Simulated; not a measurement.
Geometry (Å), basis aug-cc-pVTZ:
```xyz
10

C     -1.52379     0.06130     0.07646
C     -0.32881    -0.32837    -0.77946
C      1.00776    -0.07717    -0.13591
O      1.16752     0.39077     0.96139
H     -1.52549    -0.49086     1.01625
H     -1.49533     1.12247     0.32386
H     -2.45717    -0.14614    -0.44756
H     -0.32358     0.20529    -1.73836
H     -0.35341    -1.39076    -1.05338
H      1.88390    -0.36073    -0.75846
```

Output of a run of the program:

```
WARN dft: RAYON_NUM_THREADS=4 ignored (pool sized by the plan → 4); use --threads N
Functional definition: HF
integrals: 0.44 GiB planned
410 factors; integrals over basis functions are off by at most 9.2e-1 eV
mean field: 1.03 GiB planned
mean field evaluation 1: about -5217.8228 eV, gradient 2.5e1 eV
mean field evaluation 2: about -5220.9890 eV, gradient 1.3e1 eV
mean field evaluation 4: about -5222.0936 eV, gradient 2.6e0 eV
mean field evaluation 8: about -5222.2720 eV, gradient 2.3e-3 eV
mean field evaluation 16: about -5217.4380 eV, gradient 6.0e0 eV
mean field -5222.27200923 eV, -191.9149565560 hartree, gradient 1.5e-6 eV, S^2 2.020622; 4 other end points of the search recorded, 0 dependent functions left out
4 core orbitals not correlated
700 factors; their error is unknown
reference -5222.27200923 eV, -191.9149565560 hartree; 13, 11 occupied and 305, 307 virtual orbitals, 700 factors
second order -19.03379085 eV of doubles, -0.00000000 eV of singles
Total energy: -5241.30580008 eV, -192.6144354684 hartree
```

**Question.** Write an input that produces this run.

**Answer.** This is not unique; one that fits is 
```yaml
crystal:
  periodic: [false, false, false]
  atoms:
    - {symbol: C, position_ang: [-1.52379418, 0.06130286, 0.07646245]}
    - {symbol: C, position_ang: [-0.32880716, -0.32837335, -0.77946214]}
    - {symbol: C, position_ang: [1.00775955, -0.07716829, -0.13590950]}
    - {symbol: O, position_ang: [1.16751738, 0.39077004, 0.96138732]}
    - {symbol: H, position_ang: [-1.52549417, -0.49086208, 1.01625237]}
    - {symbol: H, position_ang: [-1.49533263, 1.12247111, 0.32386088]}
    - {symbol: H, position_ang: [-2.45717114, -0.14613921, -0.44755506]}
    - {symbol: H, position_ang: [-0.32357628, 0.20529229, -1.73836024]}
    - {symbol: H, position_ang: [-0.35341482, -1.39076380, -1.05338353]}
    - {symbol: H, position_ang: [1.88390076, -0.36072591, -0.75845780]}
basis:
  gaussian:
    orbitals: aug-cc-pVTZ
    fitting: {mean_field: def2-universal-jkfit, correlation: aug-cc-pVTZ-RIFIT.json}
magnetization: {spin_polarized: true, initial_magnetization: 2}
correlation: {method: mp2, electrons: outside_noble_gas}
``` A basis named .json is the Basis Set Exchange file of that set.

Keys are those of the program.
